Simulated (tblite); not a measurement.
C5H13OPSi.
SMILES with atom numbers: `[CH2:1]=[CH:2][CH2:3][P@@:4]([CH3:5])(=[O:6])[CH2:7][SiH3:8]` (hydrogens: H9, H10 on C1; H11 on C2; H12, H13 on C3; H14, H15, H16 on C5; H17, H18 on C7; H19, H20, H21 on Si8)

The geometry is computed with GFN2-xTB (gas phase).

Question: List the bond lengths, angles and torsions at this level.

Answer: 
```csv
bond,length (pm),order
C1=C2,132.2,double
C2–C3,148.5,single
C3–P4,185.4,single
P4–C5,183.3,single
P4=O6,146.9,double
P4–C7,182.1,single
C7–Si8,190.0,single
C1–H9,107.8,single
C1–H10,107.7,single
C2–H11,108.2,single
C3–H12,109.4,single
C3–H13,109.4,single
"C5–H14, C5–H15, C5–H16",108.8,single
C7–H17,108.8,single
C7–H18,109.1,single
"Si8–H19, Si8–H21",146.2,single
Si8–H20,146.8,single
```

Bonds in one row agree within 1 pm and their mean is given. Orders are formal, as drawn. A selection of angles:
```csv
angle,degrees
C2–C1–H9,121.8
C2–C1–H10,122.0
H9–C1–H10,116.3
C1–C2–C3,124.3
C1–C2–H11,120.0
C3–C2–H11,115.7
C2–C3–P4,113.8
C2–C3–H12,111.8
C2–C3–H13,111.9
P4–C3–H12,105.4
P4–C3–H13,105.2
H12–C3–H13,108.2
C3–P4–C5,104.9
C3–P4–O6,111.8
C3–P4–C7,105.2
C5–P4–O6,113.2
C5–P4–C7,107.0
O6–P4–C7,114.0
P4–C5–H14,107.8
P4–C5–H15,112.1
H14–C5–H15,110.0
P4–C7–Si8,110.4
P4–C7–H17,109.7
P4–C7–H18,105.4
Si8–C7–H17,112.5
Si8–C7–H18,110.1
H17–C7–H18,108.5
C7–Si8–H19,111.3
C7–Si8–H20,108.6
C7–Si8–H21,106.6
H19–Si8–H20,110.4
H19–Si8–H21,110.8
```

Torsions: C1–C2–C3–P4 98° (anticlinal); C2–C3–P4–C5 52° (synclinal); C3–P4–C7–Si8 174° (antiperiplanar).

Of the pairs four or more bonds apart, Si8···H16 is among the closest relative to their van der Waals radii: 3.19 Å, 97 % of the sum of Bondi's values. P4 (phosphoryl phosphorus) is distorted tetrahedral (angles from 104.9° to 114.0°). The 3 C–P bonds span 1.821 Å (P4–C7, drawn single) to 1.854 Å (C3–P4, drawn single), a spread of 0.033 Å. Si8 (SiH3 silicon) is tetrahedral (angles from 106.6° to 111.3°). The C–C distances run from 1.322 Å (C1=C2, drawn double) to 1.485 Å (C2–C3, drawn single), a spread of 0.163 Å.

Point group: C1 (no symmetry element, even within 0.4 Å). Its GFN2-xTB frequencies are all real (lowest 47 cm⁻¹). One conformer, not necessarily the lowest.

Wall times with 21 atoms in the input: GFN2-xTB harmonic vibrations run, 1 s; GFN2-xTB geometry optimisation, 1.1 s. They ran on one thread of Arm Neoverse V1. This isn't a like-for-like benchmark. The hosts were shared with other jobs.
